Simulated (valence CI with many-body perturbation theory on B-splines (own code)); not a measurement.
# Sensitivity of CI+MBPT for Og46+

Calculated by configuration interaction combined with many-body perturbation theory (CI+MBPT): four valence electrons over a frozen Dirac-Fock core [Xe] 4f14, radial functions for each j: 6 s, 6 p, 5 d, 5 f, 1 g, with the one-electron correlation potential Σ1, the two-electron term Σ2, the three-electron term Σ3, Breit, model QED; selected CI, second order for the rest, scaled by the run's own slope (own B-spline code, finite nucleus).

No measured spectrum was set against this ion. As an estimate, large intervals hold to a few tenths of a per cent, small ones and those within an open d or f shell to about a per cent. The list stops below the first excitations out of the core. Only levels of the ground parity were solved; by the run's estimate the other parity begins above the list, which can be wrong where configurations are misplaced. The start configuration was taken from a lighter ion of the sequence.

The reference run has the lowest level (5d3/2^4) J=0 and an ionisation energy of 1884.42 eV. Its largest variational space holds 8050 state functions.

Levels are named by their leading jj configuration (3d3/2^4 stands for four electrons in 3d with j = 3/2), which in mixed levels can hold well under half, so a name can repeat and another be missing. Letters in brackets count levels of one name in rising energy.

Changed runs:
A. three-electron term on → off
B. core polarisation of operators on → off
C. lowest core n in screening and Σ2 4 → 2
D. box radius (bohr) 4.0095 → 0.46 (bad on purpose)

Excitation energies of the reference run in cm⁻¹, and shifts in cm⁻¹:

```tsv
Level	Reference	A	B	C
(5d3/2^3 5d5/2) J=1	419159	-273	0	+21
(5d3/2^3 5d5/2) J=4	457212	+127	0	+8.4
(5d3/2^3 5d5/2) J=2	466270	+177	0	-2.5
(5d3/2^3 5d5/2) J=3	474462	+292	0	-10
(5d3/2^2 5d5/2^2) J=2 [a]	862211	-173	0	+37
(5d3/2^2 5d5/2^2) J=0 [a]	864788	+50	0	+44
(5d3/2^2 5d5/2^2) J=4 [a]	876102	-137	0	+36
(5d3/2^2 5d5/2^2) J=3 [a]	879252	+118	0	+26
(5d3/2^2 5d5/2^2) J=5	892302	+165	0	+37
(5d3/2^2 5d5/2^2) J=6	903851	+38	0	+37
(5d3/2^2 5d5/2^2) J=1	905377	+333	0	+18
(5d3/2^2 5d5/2^2) J=3 [b]	912314	+338	0	+15
Ionisation energy (eV)	1884.42	+0.06	0	-0.0082
```

No effect on these energies: B.

Run D: It gave no result. The program said: "index 1 is out of bounds for axis 0 with size 1".

Time and hardware: 5 timed runs behind this (1 unconverged or failed) lasted 0.4 s to 1.7 min of wall time each (median 54 s), on one thread of Arm Neoverse V1. The hosts were shared with other jobs, which can slow a run.
